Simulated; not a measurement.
At8+, 77 electrons, occupied as [Kr] 4d10 4f14 5s1.75 5p6 5d9 6s0.25 (fractional occupations, a model configuration). Calculated with a radial shooting solver on a logarithmic mesh with Libxc functionals: scalar-relativistic Kohn-Sham, PBE, spin-polarised, spherical densities, finite nucleus; open shells are filled with parallel spins first (spin-orbit coupling, left out, can overturn this in heavy ions); Fermi nuclear charge, rms radius 5.5391 fm.

Normalised radial functions P(r) = r R(r), r in bohr:

| r | 5s down |
|---|---|
| 0.002888 | 0.2074 |
| 0.004449 | 0.2429 |
| 0.006798 | 0.2507 |
| 0.01047 | 0.1970 |
| 0.01613 | 0.0449 |
| 0.02484 | -0.1959 |
| 0.03827 | -0.3808 |
| 0.05895 | -0.2232 |
| 0.0908 | 0.3238 |
| 0.1399 | 0.4912 |
| 0.2154 | -0.3673 |
| 0.3318 | -0.6854 |
| 0.5111 | 0.6808 |
| 0.781 | 1.3545 |
| 1.203 | 0.5888 |
| 1.853 | 0.0696 |
| 2.854 | 0.0015 |
| 4.397 | 0.0000 |

5s down: eigenvalue -294.83 eV, 4 radial nodes at r = 0.0176, 0.0716, 0.185, 0.425 bohr, <r> = 0.782 bohr, 90 % of the charge inside 1.11 bohr.

Timing: the run behind this took 0.27 s of wall time on one thread (processor not recorded).
